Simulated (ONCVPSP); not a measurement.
## LDA (Perdew-Zunger) ONCV dataset for dysprosium (Dy), scalar-relativistic all-electron reference.

The input file (ONCVPSP 4.0.1):

```
# ATOM AND REFERENCE CONFIGURATION
# atsym  z   nc   nv     iexc    psfile
  Dy 66.00    9    5        3      upf
#
#   n    l    f
    1    0    2.00
    2    0    2.00
    2    1    6.00
    3    0    2.00
    3    1    6.00
    3    2   10.00
    4    0    2.00
    4    1    6.00
    4    2   10.00
    4    3    9.00
    5    0    2.00
    5    1    6.00
    5    2    1.00
    6    0    2.00
#
# PSEUDOPOTENTIAL AND OPTIMIZATION
# lmax
    3
#
#   l,   rc,      ep,       ncon, nbas, qcut
    0    1.65    0.00    4    8    7.80
    1    2.25    0.00    4    8    5.40
    2    3.25    0.00    4    9    5.60
    3    1.35    0.00    5   10   12.70
#
# LOCAL POTENTIAL
# lloc, lpopt,  rc(5),   dvloc0
    4    3    0.85    2.00
#
# VANDERBILT-KLEINMAN-BYLANDER PROJECTORs
# l, nproj, debl
    0    3    3.40
    1    2    3.80
    2    1    2.10
    3    3    0.40
#
# MODEL CORE CHARGE
# icmod, fcfact, rcfact
    3    5.50    1.60
#
# LOG DERIVATIVE ANALYSIS
# epsh1, epsh2, depsh
   -3.00    5.00    0.02
#
# OUTPUT GRID
# rlmax, drl
    6.00    0.01
#
# TEST CONFIGURATIONS
# ncnf
    4
# nvcnf
#   n    l    f
    5
    4    3   10.00
    5    0    2.00
    5    1    6.00
    5    2    0.00
    6    0    2.00
#
    5
    4    3   10.00
    5    0    2.00
    5    1    6.00
    5    2    0.00
    6    0    1.00
#
    5
    4    3   10.00
    5    0    2.00
    5    1    6.00
    5    2    0.00
    6    0    0.00
#
    5
    4    3   10.00
    5    0    2.00
    5    1    6.00
    5    2    1.00
    6    0    1.00
#
```

Command:

```bash
oncvpsp.x < Dy.dat > Dy.out
```

The program printed (shortened: citation, most of the input echo, consistency checks and plot data are left out):

```
ONCVPSP  (Optimized Norm-Conservinng Vanderbilt PSeudopotential)
scalar-relativistic version 4.0.1

#   n    l    f        energy (Ha)
    1    0    2.00    -1.9704953E+03
    2    0    2.00    -3.2839153E+02
    2    1    6.00    -2.9152027E+02
    3    0    2.00    -7.3305196E+01
    3    1    6.00    -6.1987584E+01
    3    2   10.00    -4.7404323E+01
    4    0    2.00    -1.4694195E+01
    4    1    6.00    -1.0961395E+01
    4    2   10.00    -5.8768478E+00
    4    3    9.00    -3.4490470E-01
    5    0    2.00    -1.9460483E+00
    5    1    6.00    -1.0515783E+00
    5    2    1.00    -9.1077647E-02
    6    0    2.00    -1.6222440E-01

Reference configufation results
  iterations    32
  all-electron total energy (Ha)   -1.21491959D+04

Begin loop to  construct optimized pseudo wave functions
and semi-local pseudopoentials for all angular momenta

   Wellstate for l =  0  n =  8
     eigenvalue =   3.2378
     asymptotic potential =   3.7378
     half-point radius =  3.6448

Calculating optimized projector #   1

 for l=   0

    Fraction of norm inside rc  0.820642
    Optimizing pswf for qcut=   7.80 a_B^-1,  ecut=  30.46 Ha
    Residual kinetic energy error=  8.25D-07 Ha
 ERROR pspot:  first pseudo wave function has node,          program will stop
 ERROR pspot: try changing psp parameters for this l
```

The run stopped because the optimised pseudo-wave of the first projector has a node, so the radial equation cannot be inverted for a potential.

The run took about 0.37 s on one core of a shared server CPU.
